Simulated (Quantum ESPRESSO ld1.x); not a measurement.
All-electron atom: Te44+ in [He] 2s2 2p4 (the NIST ground configuration). Method: non-relativistic Kohn-Sham, LDA (Slater exchange, VWN5 correlation), spin-polarised, spherical densities, point nucleus; open shells are filled with parallel spins first; relativity is left out, which matters for an element this heavy; computed with ld1.x of Quantum ESPRESSO 7.5.

Radial electron density D(r) = 4 pi r^2 rho(r):

```
   r/bohr * D(r) (the largest magnitude, 62.5, reaches the edge; | marks zero)
  0.00208 |   *
 0.002521 |    *
 0.003054 |      *
 0.003701 |         *
 0.004484 |             *
 0.005433 |                 *
 0.006583 |                       *
 0.007977 |                             *
 0.009665 |                                    *
  0.01171 |                                           *
  0.01419 |                                                 *
  0.01719 |                                                     *
    0.021 |                                                      *
  0.02544 |                                                   *
  0.03083 |                                              *
  0.03736 |                                         *
  0.04526 |                                     *
  0.05485 |                                      *
  0.06645 |                                          *
  0.08052 |                                              *
  0.09756 |                                              *
   0.1182 |                                       *
   0.1432 |                          *
   0.1736 |             *
   0.2103 |     *
   0.2548 |*
   0.3087 *
   0.3741 *
```

D(r) has 2 maxima, at r = 0.0200, 0.0893 bohr, and minima at 0.0486 bohr, inside which lie 2.23 electrons.

Time and hardware: the run behind this took 0.6 s (wall time) on one thread (processor not recorded).
